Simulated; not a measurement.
Reactions of CH₅BrO₂Sn, SMILES `C[O][SnH]([OH])[Br]`.

Calculated with an electronic-structure code (gas phase, PBE0-D4/def2-TZVP geometries, no zero-point term in ΔE). CBS: MP2 limit from def2 TZ/QZ plus the TZ coupled-cluster correction, frozen cores. This one scheme is used for every species, atoms too. Functionals use def2-TZVPP. No spin–orbit coupling; open shells (•) take unrestricted orbitals. Spin–orbit coupling would lower the free atoms: clearly for Br. Elements past krypton have def2 core potentials. Bonds to Br, Sn are less sure, by a few kJ/mol each and by 10 to 20 or more in all where they break to atoms, as the def2 sets lack core-valence functions. Scalar relativity is left out up to krypton. Each species was taken in one conformer, which may not be the lowest.

```json
{"reaction": "`C[O][SnH]([OH])[Br]` + H₂ → `C[O][SnH2][Br]` + H₂O", "CCSD(T)/CBS(def2) (kJ/mol)": "9"}
{"reaction": "`C[O][SnH]([OH])[Br]` → CH₃OH + `[OH][Sn][Br]`", "CCSD(T)/CBS(def2) (kJ/mol)": "-7"}
{"reaction": "`C[O][SnH]([OH])[Br]` + HCl → `C[O][SnH]([OH])[Cl]` + HBr", "CCSD(T)/CBS(def2) (kJ/mol)": "16"}
{"reaction": "`C[O][SnH]([OH])[Br]` + CH₄ → `C[O][SnH]([CH3])[OH]` + HBr", "CCSD(T)/CBS(def2) (kJ/mol)": "128"}
{"reaction": "`C[O][SnH]([OH])[Br]` + H₂O → `C[O][SnH]([OH])[OH]` + HBr", "CCSD(T)/CBS(def2) (kJ/mol)": "?"}
{"reaction": "`C[O][SnH]([OH])[Br]` + H₂O → `[OH][SnH]([OH])[Br]` + CH₃OH", "CCSD(T)/CBS(def2) (kJ/mol)": "?"}
{"reaction": "`C[O][SnH]([OH])[Br]` → `C[O][Sn][Br]` + H₂O", "CCSD(T)/CBS(def2) (kJ/mol)": "-24"}
{"reaction": "`C[O][SnH]([OH])[Br]` + CH₄ → `[CH3][SnH]([OH])[Br]` + CH₃OH", "CCSD(T)/CBS(def2) (kJ/mol)": "36"}
{"reaction": "`C[O][SnH]([OH])[Br]` → Br• + `C[O][SnH][OH]`•", "CCSD(T)/CBS(def2) (kJ/mol)": "?"}
```

(1) Fill in the missing values. (Best estimate.)

Largest T1 diagnostic: 0.019, for `C[O][SnH][OH]`•.

Results:

(1) The calculation gave: `C[O][SnH]([OH])[Br]` + H₂O → `C[O][SnH]([OH])[OH]` + HBr: +83.7 kJ/mol; `C[O][SnH]([OH])[Br]` + H₂O → `[OH][SnH]([OH])[Br]` + CH₃OH: +2.1 kJ/mol; `C[O][SnH]([OH])[Br]` → Br• + `C[O][SnH][OH]`•: +368.5 kJ/mol.

Wall-clock times of runs on species here (2 to 13 atoms): PBE0-D4/def2-TZVPP single point (16 runs), 0.05 to 47 s each on 2 to 4 threads, plus one NVIDIA H100 GPU for one of the runs; PBE0-D4/def2-TZVP vibrational analysis (12 runs), 0.15 s to 2.5 min each on 2 to 4 threads, plus one NVIDIA H100 GPU for one of the runs. They ran on various AMD EPYC, Arm Neoverse and Intel Xeon processors (where recorded). Some hosts and some GPUs were shared, and the program was a development build.
